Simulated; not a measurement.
Reactions of H$_{12}$MgN$_{2}$Si$_{4}$, SMILES `[SiH3][N]([SiH3])[Mg][N]([SiH3])[SiH3]`.

Calculated with an electronic-structure code (gas phase, PBE0-D4/def2-TZVP geometries, no zero-point term in ΔE). CCSD(T)/CBS is the MP2 limit (def2-TZVPP, def2-QZVPP) plus CCSD(T) − MP2 in def2-TZVPP, frozen cores. This one scheme is used for every species. DFT in def2-TZVPP. B3LYP here is the variant with VWN-RPA as its local correlation; programs differ in this. Elements past krypton have def2 core potentials. For Ga, In, Mg outer-core shells are correlated without core-valence functions, which leaves a few kJ/mol of doubt a bond. Scalar relativity is left out up to krypton. Each species was taken in one conformer, which may not be the lowest.

```csv
reaction,PBE0-D4 (kJ/mol),B3LYP-D4 (kJ/mol),ωB97M-V (kJ/mol),CCSD(T)/CBS(def2) (kJ/mol)
`[SiH3][N]([SiH3])[Mg][N]([SiH3])[SiH3]` + `[Cl][InH2]` → `[SiH3][N]([SiH3])[Mg][Cl]` + `[SiH3][N]([SiH3])[InH2]`,-8,-12,-13,-11
`[SiH3][N]([SiH3])[Mg][N]([SiH3])[SiH3]` + `[NH2][AlH][NH2]` → `[NH2][Mg][N]([SiH3])[SiH3]` + `[NH2][AlH][N]([SiH3])[SiH3]`,24,20,20,31
`[SiH3][N]([SiH3])[Mg][N]([SiH3])[SiH3]` + `[NH2][GaH2]` → `[NH2][Mg][N]([SiH3])[SiH3]` + `[SiH3][N]([SiH3])[GaH2]`,31,25,27,36
`[SiH3][N]([SiH3])[Mg][N]([SiH3])[SiH3]` + `[NH2][Mg][O][SiH3]` → `[SiH3][O][Mg][N]([SiH3])[SiH3]` + `[NH2][Mg][N]([SiH3])[SiH3]`,4,1,2,4
`[SiH3][N]([SiH3])[Mg][N]([SiH3])[SiH3]` + `[CH3][ZnH]` → `[MgH][N]([SiH3])[SiH3]` + `[CH3][Zn][N]([SiH3])[SiH3]`,41,38,39,48
```

Largest T1 diagnostic: 0.015, for `[SiH3][N]([SiH3])[InH2]`.

Wall times of runs on species here (4 to 19 atoms): PBE0-D4/def2-TZVPP single point (14 runs), 0.45 to 23 s each on 2 to 4 threads, plus one NVIDIA H100 GPU for 3 of the runs; PBE0-D4/def2-TZVP vibrational analysis (12 runs), 5.5 s to 4.4 min each on 2 to 4 threads, plus one NVIDIA H100 GPU for 3 of the runs. They ran on various AMD EPYC, Arm Neoverse and Intel Xeon processors (where recorded). Some hosts and some GPUs were shared, and the program was a development build.
